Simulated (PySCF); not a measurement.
Isomers of C9H7OP.

All values: PBE0/pcSseg-1 (PySCF) at GFN2-xTB geometries, gas phase, one conformer each.

(1) Rank by HOMO–LUMO gap, lowest first.
A. `[CH:1]#[C:2][c:3]1[cH:4][cH:5][c:6]([C:7]([CH3:8])=[O:9])[p:10][cH:11]1` with C5–C6–C7–C8 -1°
B. `[CH:1]#[C:2][c:3]1[cH:4][cH:5][p:6][c:7]([C:8]([CH3:9])=[O:10])[cH:11]1` with P6–C7–C8–C9 180°
C. `[cH:1]1[cH:2][cH:3][c:4](-[c:5]2[cH:6][o:7][cH:8][p:9]2)[cH:10][cH:11]1` with C3–C4–C5–C6 -19°
D. `[CH2:1]=[CH:2][c:3]1[o:4][c:5]2[cH:6][cH:7][cH:8][cH:9][c:10]2[p:11]1` with C1–C2–C3–O4 0°

(2) Rank by the highest IAO charge on any atom, lowest value first.
A. `[CH:1]#[C:2][c:3]1[cH:4][cH:5][c:6]([C:7]([CH3:8])=[O:9])[p:10][cH:11]1` with C5–C6–C7–C8 -1°
B. `[CH:1]#[C:2][c:3]1[cH:4][cH:5][cH:6][p:7][c:8]1[C:9]([CH3:10])=[O:11]` with P7–C8–C9–C10 20°
C. `[cH:1]1[cH:2][cH:3][c:4](-[c:5]2[o:6][cH:7][cH:8][p:9]2)[cH:10][cH:11]1` with C3–C4–C5–O6 0°

Results:

(1) D (4.33 eV), B (4.49 eV), A (4.71 eV), C (5.58 eV).

(2) C (+0.268 e), B (+0.384 e), A (+0.460 e).

All values together:

| SMILES | μ (D) | HOMO (eV) | LUMO (eV) | lowest IAO charge (e) | highest IAO charge (e) | lowest Hirshfeld charge (e) | highest Hirshfeld charge (e) |
| --- | --- | --- | --- | --- | --- | --- | --- |
| c1ccc(-c2cocp2)cc1 | 1.05 | -6.65 | -1.07 | -0.249 (C) | +0.279 (P) | -0.085 (C) | +0.064 (H) |
| C#Cc1ccc(C(C)=O)pc1 | 4.01 | -7.29 | -2.59 | -0.477 (C) | +0.460 (P) | -0.229 (O) | +0.150 (C) |
| C#Cc1ccpc(C(C)=O)c1 | 3.72 | -7.05 | -2.56 | -0.477 (C) | +0.454 (P) | -0.227 (O) | +0.152 (C) |
| C=Cc1oc2ccccc2p1 | 0.97 | -6.27 | -1.95 | -0.298 (C) | +0.268 (P) | -0.089 (C) | +0.067 (C) |
| C#Cc1cccpc1C(C)=O | 2.80 | -7.04 | -2.37 | -0.481 (C) | +0.384 (P) | -0.213 (O) | +0.151 (C) |
| c1ccc(-c2occp2)cc1 | 1.05 | -6.18 | -1.69 | -0.423 (C) | +0.268 (P) | -0.142 (C) | +0.066 (H) |

Conformers: `[cH:1]1[cH:2][cH:3][c:4](-[c:5]2[cH:6][o:7][cH:8][p:9]2)[cH:10][cH:11]1` with C3–C4–C5–C6 -19°; `[CH:1]#[C:2][c:3]1[cH:4][cH:5][c:6]([C:7]([CH3:8])=[O:9])[p:10][cH:11]1` with C5–C6–C7–C8 -1°; `[CH:1]#[C:2][c:3]1[cH:4][cH:5][p:6][c:7]([C:8]([CH3:9])=[O:10])[cH:11]1` with P6–C7–C8–C9 180°; `[CH2:1]=[CH:2][c:3]1[o:4][c:5]2[cH:6][cH:7][cH:8][cH:9][c:10]2[p:11]1` with C1–C2–C3–O4 0°; `[CH:1]#[C:2][c:3]1[cH:4][cH:5][cH:6][p:7][c:8]1[C:9]([CH3:10])=[O:11]` with P7–C8–C9–C10 20°; `[cH:1]1[cH:2][cH:3][c:4](-[c:5]2[o:6][cH:7][cH:8][p:9]2)[cH:10][cH:11]1` with C3–C4–C5–O6 0°.

Run times: 6 timed runs behind this (PBE0/pcSseg-1 NMR shielding; inputs of 18 atoms) needed 46 s to 2.3 min of wall time each (median 56 s), on one thread of various Arm Neoverse and Intel Xeon processors (where recorded). Some hosts were shared with other jobs.
